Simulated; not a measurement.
He+, 1 electrons, occupied as 2s1 (not the ground configuration).

Calculated with a radial shooting solver on a logarithmic mesh with Libxc functionals: scalar-relativistic Kohn-Sham, PBE, spin-polarised, spherical densities, point nucleus; open shells are filled with parallel spins first.

Energy parts (hartree):
total: -0.51873
kinetic: 0.51445
electron-nucleus: -1.01439
Hartree: 0.15518
exchange-correlation: -0.17396

Orbitals (lengths in bohr, moments of r in powers of bohr; r(90%) holds 90 % of the orbital's charge):
| orbital | occ. | eigenvalue (hartree) | r(90%) |
|---|---|---|---|
| 2s up | 1 | -0.41226 | 4.40 |

The highest occupied level is 2s up at -11.218 eV. Summed over all electrons, <r^2> = 9.828 bohr^2, which gives a Langevin (diamagnetic) susceptibility term of -7.78 x 10^-6 cm^3/mol.

The calculation behind this took 0.03 s on one thread (processor not recorded).
